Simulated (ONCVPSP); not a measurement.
cerium: ONCV pseudisation with PBE, scalar-relativistic reference atom.

```
Element                 : cerium
Generator               : ONCVPSP 4.0.1
Type                    : optimised norm-conserving Vanderbilt (ONCV)
Functional              : PBE
Relativity              : scalar-relativistic
Frozen core             : [Kr] 4d10
Valence charge          : 12
Reference configuration : 4f1 5s2 5p6 5d1 6s2
Partial waves           : 5s+6s: rc 2.75 bohr, ncon 3, nbas 7, qcut 5.1 1/bohr, 2 projectors; 5p: rc 2.15 bohr, ncon 3, nbas 7, qcut 5.7 1/bohr, 2 projectors, debl 3.9 Ha; 5d: rc 4.00 bohr, ncon 3, nbas 7, qcut 3.7 1/bohr, 3 projectors, debl 0.9 Ha; 4f: rc 1.15 bohr, ncon 3, nbas 8, qcut 16.6 1/bohr, 2 projectors, debl 1.4 Ha
Local potential         : polynomial inside 0.75 bohr (lpopt 3, dvloc0 4 Ha)
Core correction         : none
```

All-electron outer shells of the reference configuration (PBE, scalar-relativistic, ld1.x):

```tsv
shell	level (eV)	outermost node (bohr)	outermost maximum (bohr)
4d	-110.49	0.31	0.66
5s	-40.59	0.75	1.37
5p	-23.22	0.81	1.55
4f	-5.38	–	0.71
6s	-3.74	1.82	3.72
5d	-3.06	0.92	2.15
```

(1) Estimate the cutoffs (Ha) at which the residual kinetic energy of the hardest occupied pseudo-wave falls to 1 and 0.1 mHa per electron.

(2) What does a ghost test show?

(3) Which valence shell sets the plane-wave cutoff?

(4) Tests: 4f1 5s2 5p6 5d1 6s1; 4f1 5s2 5p6 5d1 6s0; 4f1 5s2 5p6 5d0 6s0; 4f1 5s2 5p6 5d2 6s1. Which has the largest error in its energy relative to the reference configuration, and how large is it?

## Answers

(1) 100 Ha and 113 Ha.

(2) Ghosts flagged at negative energy: s at -276.3 eV, p at -31.9 eV, d at -6.7 eV; no localised positive-energy state flagged. A true bound ghost makes a file unfit for plane-wave use.

(3) 4f: 100 Ha for 1 mHa per electron, against 11 Ha for 5p.

(4) 4f1 5s2 5p6 5d0 6s0, with +79 meV (all-electron minus pseudo) on +36.33 eV.

Time and hardware: the ONCVPSP run behind this took 6.3 s on one thread (processor not recorded).
